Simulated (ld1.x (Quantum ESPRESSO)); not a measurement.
# Cutoff test, Sr (Z = 38), TM semilocal

| Item | Value |
| --- | --- |
| Element | strontium (Sr) |
| Generator | ld1.x (Quantum ESPRESSO) 7.5 |
| Type | norm-conserving Troullier–Martins (semilocal form) |
| Functional | PBE |
| Relativity | scalar-relativistic |
| Frozen core | [Ar] 3d10 |
| Valence charge | 10 |
| Reference configuration | 4s2 4p6 4d0 5s0 5p0 (charge +2) |
| Partial waves | 4p (bound): rc 1.65 bohr; 4d (bound, empty): rc 3.30 bohr; 4s (bound): rc 1.95 bohr |
| Local potential | the s channel |
| Core correction | a·sin(br)/r model core, default radius (core density twice the valence density) |

The pseudo-atom Hamiltonian at the reference potential is diagonalised in spherical Bessel functions j_l(qr) that vanish at 20 bohr, with q² up to the cutoff. All-electron valence levels (Ry): 4p -2.6839, 5p -0.7210, 4d -0.9769, 4s -4.0222, 5s -0.9993.

Problem. How do the lowest levels (Ry) of each channel move with the cutoff, and are there ghosts?

Solution.

```json
{"cutoff (Ry)": "8", "p #1": "-2.5717", "p #2": "-0.6949", "d #1": "-0.9071", "s #1": "-3.9311", "s #2": "-1.0375", "s #3": "-0.4280", "Σ f·Δε (mRy)": "855.5"}
{"cutoff (Ry)": "12", "p #1": "-2.6596", "p #2": "-0.7178", "d #1": "-0.9658", "s #1": "-3.9694", "s #2": "-1.0386", "s #3": "-0.4286", "Σ f·Δε (mRy)": "251.6"}
{"cutoff (Ry)": "15", "p #1": "-2.6645", "p #2": "-0.7205", "d #1": "-0.9740", "s #1": "-3.9923", "s #2": "-1.0402", "s #3": "-0.4289", "Σ f·Δε (mRy)": "176.2"}
{"cutoff (Ry)": "21", "p #1": "-2.6677", "p #2": "-0.7207", "d #1": "-0.9768", "s #1": "-4.0172", "s #2": "-1.0454", "s #3": "-0.4302", "Σ f·Δε (mRy)": "107.1"}
{"cutoff (Ry)": "25", "p #1": "-2.6743", "p #2": "-0.7215", "d #1": "-0.9768", "s #1": "-4.0181", "s #2": "-1.0463", "s #3": "-0.4305", "Σ f·Δε (mRy)": "66.1"}
{"cutoff (Ry)": "35", "p #1": "-2.6826", "p #2": "-0.7228", "d #1": "-0.9769", "s #1": "-4.0196", "s #2": "-1.0468", "s #3": "-0.4307", "Σ f·Δε (mRy)": "13.2"}
{"cutoff (Ry)": "45", "p #1": "-2.6834", "p #2": "-0.7230", "d #1": "-0.9769", "s #1": "-4.0217", "s #2": "-1.0470", "s #3": "-0.4308", "Σ f·Δε (mRy)": "4.3"}
{"cutoff (Ry)": "50", "p #1": "-2.6834", "p #2": "-0.7231", "d #1": "-0.9769", "s #1": "-4.0220", "s #2": "-1.0471", "s #3": "-0.4308", "Σ f·Δε (mRy)": "3.6"}
{"cutoff (Ry)": "60", "p #1": "-2.6836", "p #2": "-0.7231", "d #1": "-0.9769", "s #1": "-4.0220", "s #2": "-1.0471", "s #3": "-0.4308", "Σ f·Δε (mRy)": "2.3"}
{"cutoff (Ry)": "70", "p #1": "-2.6838", "p #2": "-0.7231", "d #1": "-0.9769", "s #1": "-4.0221", "s #2": "-1.0472", "s #3": "-0.4308", "Σ f·Δε (mRy)": "0.8"}
{"cutoff (Ry)": "90", "p #1": "-2.6839", "p #2": "-0.7231", "d #1": "-0.9769", "s #1": "-4.0221", "s #2": "-1.0472", "s #3": "-0.4308", "Σ f·Δε (mRy)": "0.1"}
{"cutoff (Ry)": "400", "p #1": "-2.6839", "p #2": "-0.7231", "d #1": "-0.9769", "s #1": "-4.0222", "s #2": "-1.0472", "s #3": "-0.4308", "Σ f·Δε (mRy)": "0.0"}
```

Result: no extra level below or beside the all-electron valence levels (p, d, s tested); the semilocal form is local in each channel, so this says nothing of the separable form that plane-wave codes build from it; 10 mRy is reached at 40 Ry and 1 mRy at 70 Ry.

Its largest configuration-test error is +570 meV.

Cost: the run behind this took 2.1 s of wall time on one thread (processor not recorded).
